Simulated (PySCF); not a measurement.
## AtCl₃: from structure and modes to constants

Level of theory: PySCF, PBE, basis At def2-SVP with ECP60, Cl def2-SVP (scalar-relativistic core potentials, no spin–orbit coupling, density fitting).

The singlet minimum has D3h symmetry. Masses (u): At 209.98713, Cl 34.96885.

```xyz
4
charge 0 multiplicity 1, angstrom
At    0.0000    0.0000    0.0000
Cl    0.0000    0.0000    2.5637
Cl    2.2202    0.0000   -1.2819
Cl   -2.2202    0.0000   -1.2819
```

Harmonic wavenumbers (cm⁻¹): 48.7 (e', ×2), 109.9 (a2'', ×1), 290.7 (a1', ×1), 294.8 (e', ×2).

Find the principal moments of inertia and the rotational constants. What kind of rotor is it?

About the centre of mass I = 344.76, 344.76, 689.51 u Å². With B = 16.8576/I this gives 0.0489, 0.0489, 0.02445 cm⁻¹. The molecule is an oblate symmetric top.

What is the harmonic zero-point energy?

Half the sum of all 6 wavenumbers, 1088/2 = 544 cm⁻¹, which is 6.5 kJ/mol (1 cm⁻¹ = 0.0119627 kJ/mol).

Find the vibrational entropy and heat capacity at 298.15 K.

With u = 1.43878 ω/T, each mode gives S = R[u/(eᵘ−1) − ln(1−e⁻ᵘ)] and C = R u² eᵘ/(eᵘ−1)².
```csv
ω (cm⁻¹),u,S (J/(mol K)),C (J/(mol K))
48.7 (×2),0.235,20.38,8.28
109.9,0.530,13.69,8.12
290.7,1.403,6.15,7.08
294.8 (×2),1.423,6.05,7.04
```
The sums over all modes are S = 72.7 and C = 45.8 J/(mol K); the softest mode gives 28 % of the entropy (each member, where degenerate).

Give the standard entropy (298.15 K, 1 bar) by its translational, rotational, vibrational and spin parts, and Cp.

Sackur–Tetrode with M = 314.89 u gives 180.6; rotation with symmetry number 6 gives 109.4; vibration 72.7; spin R ln 1 = 0.0. The total is 362.7 J/(mol K), and Cp = 4 R + 45.8 = 79.1 J/(mol K).

Other isomers or separated fragments may lie lower. No spin–orbit coupling is included, which matters more the heavier the element.

The PySCF run behind this (4 atoms in its input) took 25 s (wall time) on 2 threads of Arm Neoverse N1. The host was shared, so the time is rough.
